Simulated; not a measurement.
Br II, 34 electrons, occupied as [Ar] 3d10 4s2 4p4. All-electron calculation, scalar-relativistic Kohn-Sham, SCAN, spin-polarised, spherical densities, finite nucleus; open shells are filled with parallel spins first; meta-GGA in the generalised Kohn-Sham scheme; Fermi nuclear charge, rms radius 4.1629 fm. Program: a radial shooting solver on a logarithmic mesh with Libxc functionals.

Normalised radial functions P(r) = r R(r), r in bohr:

r          3d up  3d down    4s up
0.003198  0.0000   0.0000   0.0537
0.004198  0.0001   0.0001   0.0674
0.005466  0.0001   0.0001   0.0829
0.007175  0.0003   0.0003   0.1010
0.009342  0.0006   0.0006   0.1198
0.01226   0.0012   0.0012   0.1386
0.01597   0.0025   0.0025   0.1530
0.02096   0.0053   0.0053   0.1589
0.02729   0.0108   0.0108   0.1492
0.03582   0.0220   0.0220   0.1152
0.04664   0.0430   0.0430   0.0527
0.06074   0.0815   0.0816  -0.0390
0.07972   0.1510   0.1513  -0.1499
0.1038    0.2620   0.2624  -0.2412
0.1363    0.4331   0.4339  -0.2659
0.1774    0.6558   0.6569  -0.1764
0.2329    0.9205   0.9219   0.0375
0.3032    1.1533   1.1550   0.2852
0.398     1.2885   1.2902   0.4301
0.5183    1.2548   1.2565   0.3312
0.6803    1.0471   1.0485  -0.0233
0.8858    0.7474   0.7468  -0.4708
1.163     0.4369   0.4339  -0.8082
1.514     0.2108   0.2067  -0.8753
1.971     0.0792   0.0751  -0.6933
2.588     0.0205   0.0198  -0.3973
3.37      0.0036   0.0033  -0.1632
4.423     0.0003   0.0003  -0.0424
5.759     0.0000   0.0000  -0.0066

3d up: eigenvalue -79.225 eV, 0 radial nodes, <r> = 0.591 bohr, 90 % of the charge inside 0.973 bohr. 3d down: eigenvalue -78.921 eV, 0 radial nodes, <r> = 0.589 bohr, 90 % of the charge inside 0.968 bohr. 4s up: eigenvalue -32.279 eV, 3 radial nodes at r = 0.0547, 0.224, 0.671 bohr, <r> = 1.64 bohr, 90 % of the charge inside 2.43 bohr.

The calculation behind this took 0.32 s of wall time on one thread (processor not recorded).
